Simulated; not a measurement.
Db, 105 electrons, occupied as [Rn] 5f14 6d3 7s2 (the NIST ground configuration).

Calculated with a radial shooting solver on a logarithmic mesh with Libxc functionals: Dirac Kohn-Sham, Wu-Cohen GGA, spin-unpolarised, spherical densities, point nucleus; open shells fill j = l - 1/2 first.

Energy parts (hartree):
total: -39790.7239
kinetic: 53899.7060
electron-nucleus: -107560.7458
Hartree: 14486.5055
exchange-correlation: -616.1896

Orbitals (lengths in bohr, moments of r in powers of bohr; <r^-3> diverges for s and p1/2; r(90%) holds 90 % of the orbital's charge):
[
 {"orbital": "1s1/2", "occ.": "2", "eigenvalue (hartree)": "-5946.088", "r(90%)": "0.0208", "<r^2>": "0.0001742", "<r^-3>": "-"},
 {"orbital": "2s1/2", "occ.": "2", "eigenvalue (hartree)": "-1171.477", "r(90%)": "0.0727", "<r^2>": "0.002510", "<r^-3>": "-"},
 {"orbital": "2p1/2", "occ.": "2", "eigenvalue (hartree)": "-1133.090", "r(90%)": "0.0621", "<r^2>": "0.001671", "<r^-3>": "-"},
 {"orbital": "2p3/2", "occ.": "4", "eigenvalue (hartree)": "-854.0215", "r(90%)": "0.0784", "<r^2>": "0.002825", "<r^-3>": "57760"},
 {"orbital": "3s1/2", "occ.": "2", "eigenvalue (hartree)": "-307.6253", "r(90%)": "0.177", "<r^2>": "0.01643", "<r^-3>": "-"},
 {"orbital": "3p1/2", "occ.": "2", "eigenvalue (hartree)": "-290.4250", "r(90%)": "0.169", "<r^2>": "0.01456", "<r^-3>": "-"},
 {"orbital": "3p3/2", "occ.": "4", "eigenvalue (hartree)": "-223.9243", "r(90%)": "0.199", "<r^2>": "0.02056", "<r^-3>": "15210"},
 {"orbital": "3d3/2", "occ.": "4", "eigenvalue (hartree)": "-198.6596", "r(90%)": "0.177", "<r^2>": "0.01517", "<r^-3>": "2742"},
 {"orbital": "3d5/2", "occ.": "6", "eigenvalue (hartree)": "-186.4658", "r(90%)": "0.185", "<r^2>": "0.01671", "<r^-3>": "1928"},
 {"orbital": "4s1/2", "occ.": "2", "eigenvalue (hartree)": "-84.29886", "r(90%)": "0.368", "<r^2>": "0.07444", "<r^-3>": "-"},
 {"orbital": "4p1/2", "occ.": "2", "eigenvalue (hartree)": "-76.31156", "r(90%)": "0.367", "<r^2>": "0.07312", "<r^-3>": "-"},
 {"orbital": "4p3/2", "occ.": "4", "eigenvalue (hartree)": "-57.86642", "r(90%)": "0.424", "<r^2>": "0.09806", "<r^-3>": "4314"},
 {"orbital": "4d3/2", "occ.": "4", "eigenvalue (hartree)": "-45.83118", "r(90%)": "0.423", "<r^2>": "0.09435", "<r^-3>": "750.9"},
 {"orbital": "4d5/2", "occ.": "6", "eigenvalue (hartree)": "-42.67568", "r(90%)": "0.438", "<r^2>": "0.1017", "<r^-3>": "510.7"},
 {"orbital": "4f5/2", "occ.": "6", "eigenvalue (hartree)": "-26.82386", "r(90%)": "0.425", "<r^2>": "0.08963", "<r^-3>": "135.5"},
 {"orbital": "4f7/2", "occ.": "8", "eigenvalue (hartree)": "-25.92279", "r(90%)": "0.433", "<r^2>": "0.09294", "<r^-3>": "124.3"},
 {"orbital": "5s1/2", "occ.": "2", "eigenvalue (hartree)": "-20.17785", "r(90%)": "0.726", "<r^2>": "0.2968", "<r^-3>": "-"},
 {"orbital": "5p1/2", "occ.": "2", "eigenvalue (hartree)": "-16.80181", "r(90%)": "0.750", "<r^2>": "0.3136", "<r^-3>": "-"},
 {"orbital": "5p3/2", "occ.": "4", "eigenvalue (hartree)": "-11.81008", "r(90%)": "0.869", "<r^2>": "0.4206", "<r^-3>": "1158"},
 {"orbital": "5d3/2", "occ.": "4", "eigenvalue (hartree)": "-7.01402", "r(90%)": "0.956", "<r^2>": "0.4944", "<r^-3>": "176.5"},
 {"orbital": "5d5/2", "occ.": "6", "eigenvalue (hartree)": "-6.28978", "r(90%)": "0.996", "<r^2>": "0.5362", "<r^-3>": "117.3"},
 {"orbital": "5f5/2", "occ.": "6", "eigenvalue (hartree)": "-0.87975", "r(90%)": "1.39", "<r^2>": "0.9476", "<r^-3>": "19.27"},
 {"orbital": "5f7/2", "occ.": "8", "eigenvalue (hartree)": "-0.75749", "r(90%)": "1.43", "<r^2>": "1.010", "<r^-3>": "17.14"},
 {"orbital": "6s1/2", "occ.": "2", "eigenvalue (hartree)": "-3.04427", "r(90%)": "1.58", "<r^2>": "1.380", "<r^-3>": "-"},
 {"orbital": "6p1/2", "occ.": "2", "eigenvalue (hartree)": "-1.98221", "r(90%)": "1.76", "<r^2>": "1.679", "<r^-3>": "-"},
 {"orbital": "6p3/2", "occ.": "4", "eigenvalue (hartree)": "-1.15085", "r(90%)": "2.17", "<r^2>": "2.529", "<r^-3>": "175.7"},
 {"orbital": "6d3/2", "occ.": "3", "eigenvalue (hartree)": "-0.11843", "r(90%)": "3.94", "<r^2>": "7.354", "<r^-3>": "10.47"},
 {"orbital": "6d5/2", "occ.": "0", "eigenvalue (hartree)": "-0.07910", "r(90%)": "4.47", "<r^2>": "9.334", "<r^-3>": "5.914"},
 {"orbital": "7s1/2", "occ.": "2", "eigenvalue (hartree)": "-0.22743", "r(90%)": "4.62", "<r^2>": "11.18", "<r^-3>": "-"}
]

The highest occupied level is 6d3/2 at -3.223 eV. For comparison, the ionisation energy in NIST's Atomic Spectra Database is 6.8 eV (theoretical). In exact Kohn-Sham theory the highest level is minus the ionisation energy, but local and semilocal functionals leave it too shallow, through self-interaction and a potential that decays too fast; potentials with the right tail come closer. Summed over all electrons, <r^2> = 85.80 bohr^2, which gives a Langevin (diamagnetic) susceptibility term of -68 x 10^-6 cm^3/mol. The density falls to 0.001 e/bohr^3 at r = 4.85 bohr.

Beside tabulated values, note that spin-unpolarised runs miss the spin-polarisation part of the exchange energy of open shells.

Cost: the run behind this needed 0.27 s of wall time on one thread (processor not recorded).
